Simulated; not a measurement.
Reactions of C2H8GeS (`C[S][GeH2][CH3]`).

Calculated with an electronic-structure code (gas phase, PBE0-D4/def2-TZVP geometries, no zero-point term in ΔE). CCSD(T)/CBS adds triple-zeta CCSD(T) − MP2 to the extrapolated MP2 energy (def2 sets, frozen cores). This one scheme is used for every species. def2 core potentials past Kr. For Ge, Hf, In, Se, Sn outer-core shells are correlated without core-valence functions, which leaves a few kJ/mol of doubt a bond. Scalar relativity is left out up to krypton. Each species was taken in one conformer, which may not be the lowest. Close contacts that the SMILES don't draw, and that count in the energies: H···Hf 2.67 Å in `CC[Se][Hf]([Cl])([Cl])[Cl]`.

| reaction | CCSD(T)/CBS(def2) (kJ/mol) |
| --- | --- |
| `C[S][GeH2][CH3]` + `C[Se][Hf]([Cl])([Cl])[Cl]` → `CC[Se][Hf]([Cl])([Cl])[Cl]` + `C[S][GeH3]` | 28 |
| `C[S][GeH2][CH3]` + `FCF` → `[CH3][GeH2][CH](F)F` + CH₃SH | ? |
| `C[S][GeH2][CH3]` + `CNC` → `CN(C)C` + `[CH3][GeH2][SH]` | 2 |
| `C[S][GeH2][CH3]` + `[OH][SnH]1[NH][SiH2]1` → `C[S][GeH2][OH]` + `[CH3][SnH]1[NH][SiH2]1` | 4 |
| `C[S][GeH2][CH3]` + `[OH][GeH]([OH])[OH]` → `C[O][GeH]([OH])[OH]` + `C[S][GeH3]` | ? |
| `C[S][GeH2][CH3]` + `OB[SiH3]` → `C[S][GeH2][SiH3]` + `CBO` | -60 |
| `C[S][GeH2][CH3]` + `[Cl][GeH2][Cl]` → `C[S][GeH2][Cl]` + `[CH3][GeH2][Cl]` | ? |
| `C[S][GeH2][CH3]` + `[CH3][GeH]([OH])[F]` → `[CH3][Ge]([CH3])([OH])[F]` + `[CH3][GeH2][SH]` | -59 |
| `C[S][GeH2][CH3]` + `C=CF` → `C=[C](F)[GeH2][CH3]` + CH₃SH | 62 |
| `C[S][GeH2][CH3]` + `C[O][InH2]` → `C[S][GeH3]` + `CC[O][InH2]` | 25 |

(1) Fill in the missing values. (Best estimate.)

Largest T1 diagnostic: 0.017, for `C[O][InH2]`.

Results:

(1) The calculation gave: `C[S][GeH2][CH3]` + `FCF` → `[CH3][GeH2][CH](F)F` + CH₃SH: +86.2 kJ/mol; `C[S][GeH2][CH3]` + `[OH][GeH]([OH])[OH]` → `C[O][GeH]([OH])[OH]` + `C[S][GeH3]`: +94.0 kJ/mol; `C[S][GeH2][CH3]` + `[Cl][GeH2][Cl]` → `C[S][GeH2][Cl]` + `[CH3][GeH2][Cl]`: -13.3 kJ/mol.

Wall-clock times of runs on species here (5 to 13 atoms): PBE0-D4/def2-TZVP relaxation (27 runs), 2.4 s to 5.6 min each on 2 to 4 threads, plus one NVIDIA H100 GPU for 3 of the runs; PBE0-D4/def2-TZVP vibrational analysis (21 runs), 7 s to 5.3 min each on 2 to 4 threads, plus one NVIDIA H100 GPU for 2 of the runs. They ran on various AMD EPYC, Arm Neoverse and Intel Xeon processors (where recorded). Some hosts and some GPUs were shared, so the times are rough. The program was a development build.
